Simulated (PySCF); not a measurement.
Isomers of C5H11ClSi, one GFN2-xTB conformer each. Single-point energies are computed at PBE0/def2-SVPD (PySCF, gas phase, no added dispersion term), electronic only.

```json
{"SMILES": "[SiH3][C@@H]1CCC[C@H]1Cl", "GFN2-xTB relative energy (kcal/mol)": "0.0"}
{"SMILES": "C=C(Cl)[SiH2]C(C)C", "GFN2-xTB relative energy (kcal/mol)": "32.6"}
{"SMILES": "[SiH3][C@@H]1CC[C@@H](Cl)C1", "GFN2-xTB relative energy (kcal/mol)": "0.4"}
{"SMILES": "[SiH3]C/C=C/CCCl", "GFN2-xTB relative energy (kcal/mol)": "26.8"}
{"SMILES": "[SiH3]C/C=C\\CCCl", "GFN2-xTB relative energy (kcal/mol)": "27.7"}
```

Conformers: `[SiH3:1][C@@H:2]1[CH2:3][CH2:4][CH2:5][C@H:6]1[Cl:7]` with Si1–C2–C3–C4 -165°, C2–C3–C4–C5 25°, C3–C4–C5–C6 0°, C4–C5–C6–Cl7 -148°; `[CH2:1]=[C:2]([Cl:3])[SiH2:4][CH:5]([CH3:6])[CH3:7]` with C1–C2–Si4–C5 122°, C2–Si4–C5–C6 178°; `[SiH3:1][C@@H:2]1[CH2:3][CH2:4][C@@H:5]([Cl:6])[CH2:7]1` with Si1–C2–C3–C4 -160°, C2–C3–C4–C5 15°, C3–C4–C5–Cl6 -107°, C4–C5–C7–C2 -34°; `[SiH3:1][CH2:2]/[CH:3]=[CH:4]/[CH2:5][CH2:6][Cl:7]` with Si1–C2–C3–C4 108°, C3–C4–C5–C6 122°, C4–C5–C6–Cl7 -179°; `[SiH3:1][CH2:2]/[CH:3]=[CH:4]\[CH2:5][CH2:6][Cl:7]` with Si1–C2–C3–C4 88°, C3–C4–C5–C6 -116°, C4–C5–C6–Cl7 178°.

Q: What does PBE0/def2-SVPD give for the same structures?

A: 
```tsv
SMILES	PBE0/def2-SVPD E (Eh)	PBE0/def2-SVPD (kcal/mol)	GFN2-xTB (kcal/mol)	point group
[SiH3][C@@H]1CC[C@@H](Cl)C1	-945.97714	0.0	0.4	C1
[SiH3][C@@H]1CCC[C@H]1Cl	-945.97593	0.8	0.0	C1
C=C(Cl)[SiH2]C(C)C	-945.95198	15.8	32.6	C1
[SiH3]C/C=C/CCCl	-945.94786	18.4	26.8	C1
[SiH3]C/C=C\CCCl	-945.94644	19.3	27.7	C1
```

GFN2-xTB puts [SiH3][C@@H]1CCC[C@H]1Cl lowest instead; measured from each level's own lowest isomer, the values differ by up to 16.8 kcal/mol (C=C(Cl)[SiH2]C(C)C: 32.6 against 15.8). As drawn, the highest has a C=C bond outside aromatic rings, which the lowest lacks. Neighbours under 2.5 kcal/mol apart ([SiH3][C@@H]1CC[C@@H](Cl)C1 and [SiH3][C@@H]1CCC[C@H]1Cl; [SiH3]C/C=C/CCCl and [SiH3]C/C=C\CCCl) can change places with a better method, another conformer or zero-point energy. [SiH3]C/C=C/CCCl and [SiH3]C/C=C\CCCl are stereoisomers, 0.9 kcal/mol apart in the conformers taken.

Q: Which frontier levels, dipoles and rotational constants go with these structures?

A: 
```tsv
SMILES	HOMO (eV, PBE0/def2-SVPD)	LUMO (eV)	dipole (D)	A, B, C (MHz)
[SiH3][C@@H]1CC[C@@H](Cl)C1	-8.13	0.36	1.88	3496, 969.9, 859.2
[SiH3][C@@H]1CCC[C@H]1Cl	-8.19	0.26	2.31	1833, 1707, 938.4
C=C(Cl)[SiH2]C(C)C	-7.54	-0.62	1.37	2723, 987.0, 927.9
[SiH3]C/C=C/CCCl	-7.14	-0.19	2.44	5041, 475.0, 449.6
[SiH3]C/C=C\CCCl	-7.13	-0.15	2.36	2696, 745.2, 626.4
```

Timing: 5 timed runs behind this (TDDFT PBE0/def2-SVPD; inputs of 18 atoms) needed 45 s to 1.9 min of wall time each (median 1.7 min), on one thread of Arm Neoverse N1 or Arm Neoverse V2. The hosts were shared with other jobs, which can slow a run.
